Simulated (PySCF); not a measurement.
# Db⁹⁸⁺: ionisation energy

Db⁹⁸⁺ [He] 2s2 2p3 (4S) → Db⁹⁹⁺ [He] 2s2 2p2 (3P), as a difference of total energies. Calculation: PySCF 2.14, in an even-tempered Gaussian basis (17 s from 99 bohr⁻², ratio 2.2; 13 p from 130 bohr⁻², ratio 2.2; 5 d from 470 bohr⁻², ratio 2.4; 5 f from 700 bohr⁻², ratio 2.4; 4 g from 1100 bohr⁻², ratio 2.4); scalar relativity by spin-free X2C-1e. Correlated levels: nothing frozen; virtual orbitals above 40 to 60 times the deepest correlated orbital energy dropped. The calculations carry no spin-orbit coupling.

| method | ionisation energy (eV) |
| --- | --- |
| UHF | 37593.3 |
| LDA | 37579.3 |
| PBE | 37584.5 |
| PBE0 | 37587.0 |
| r2SCAN | 37595.0 |
| r2SCANh | 37594.9 |
| M06-2X | 37586.0 |
| MP2 (all electrons) | 37594.2 |
| SCS-MP2 (all electrons) | 37593.7 |

Spin-orbit coupling is strong in these open shells (close to jj coupling). The scalar numbers leave it out and a first-order estimate fails, so it can dominate the gap to the real levels.

For this ion Breit and QED terms and the two-electron picture change, all absent here, outweigh the differences among the correlated methods.

For comparison: 35300 ± 500 eV (theoretical estimate listed by NIST; NIST Atomic Spectra Database, ionization energies).
